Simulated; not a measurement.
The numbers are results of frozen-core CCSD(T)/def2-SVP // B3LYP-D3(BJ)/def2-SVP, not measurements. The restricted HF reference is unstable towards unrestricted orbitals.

Input:
```yaml
crystal:
  periodic: [false, false, false]
  atoms:
    - { symbol: Si, position_ang: [0.519534, 0.552945, 0.241137] }
    - { symbol: Si, position_ang: [0.570349, -1.650688, -1.597177] }
    - { symbol: Si, position_ang: [-1.451896, 0.351175, -1.835155] }
    - { symbol: Si, position_ang: [-1.502242, -1.474639, 0.364408] }
    - { symbol: O, position_ang: [1.413751, -0.546065, -0.664992] }
    - { symbol: O, position_ang: [-0.467741, 1.316342, -0.886319] }
    - { symbol: O, position_ang: [-0.519483, -0.385787, 1.172424] }
    - { symbol: O, position_ang: [-2.353666, -0.565452, -0.7577] }
    - { symbol: O, position_ang: [-0.464191, -2.435759, -0.535267] }
    - { symbol: O, position_ang: [-0.422755, -0.735626, -2.591502] }
    - { symbol: H, position_ang: [1.438488, -2.568067, -2.338134] }
    - { symbol: H, position_ang: [-2.27808, 1.111048, -2.775518] }
    - { symbol: H, position_ang: [-2.369285, -2.244167, 1.259121] }
    - { symbol: C, position_ang: [1.527462, 1.691869, 1.258964] }
    - { symbol: C, position_ang: [1.407173, 1.732429, 2.593043] }
    - { symbol: H, position_ang: [2.245242, 2.354578, 0.761026] }
    - { symbol: H, position_ang: [0.700675, 1.084464, 3.122398] }
    - { symbol: H, position_ang: [2.006866, 2.411302, 3.209042] }
basis:
  gaussian: { orbitals: def2-SVP }
correlation:
  method: ccsd_t
```

Output:

```
Functional definition: HF
2021 factors; integrals over basis functions are off by at most 1.4e-3 eV
mean field evaluation 1: about -45812.3028 eV, gradient 7.1e1 eV
mean field evaluation 2: about -45812.3106 eV, gradient 7.1e1 eV
mean field evaluation 4: about -45822.1864 eV, gradient 4.6e0 eV
mean field evaluation 8: about -45822.2545 eV, gradient 1.3e-4 eV
mean field evaluation 16: about -45822.2445 eV, gradient 1.8e-1 eV
mean field -45822.25449089 eV, -1683.9367931005 hartree, gradient 9.3e-7 eV, S^2 0.000000; 0 other end points of the search recorded, 0 dependent functions left out; unrestricted orbitals would lower it
28 core orbitals not correlated
reference -45822.25449089 eV, -1683.9367931005 hartree; 33, 33 occupied and 153, 153 virtual orbitals, 2021 factors
second order -45.83795956 eV of doubles, -0.00000000 eV of singles
cycle   1  -45.85765951 eV  change   -2.0e-2 eV  update   1.7e-1
cycle   2  -47.04879190 eV  change    -1.2e0 eV  update   4.7e-2
cycle   3  -47.35340653 eV  change   -3.0e-1 eV  update   2.5e-2
cycle   4  -47.33379788 eV  change    2.0e-2 eV  update   5.2e-3
cycle   5  -47.33220619 eV  change    1.6e-3 eV  update   2.2e-3
cycle   6  -47.33386971 eV  change   -1.7e-3 eV  update   6.3e-4
cycle   7  -47.33363742 eV  change    2.3e-4 eV  update   2.4e-4
cycle   8  -47.33347281 eV  change    1.6e-4 eV  update   6.4e-5
cycle   9  -47.33347777 eV  change   -5.0e-6 eV  update   2.5e-5
perturbative correction -1.36274357 eV, -0.0500799026 hartree
Total energy: -45870.95071224 eV, -1685.7263462275 hartree
```

Cost: very roughly 22 core-minutes.
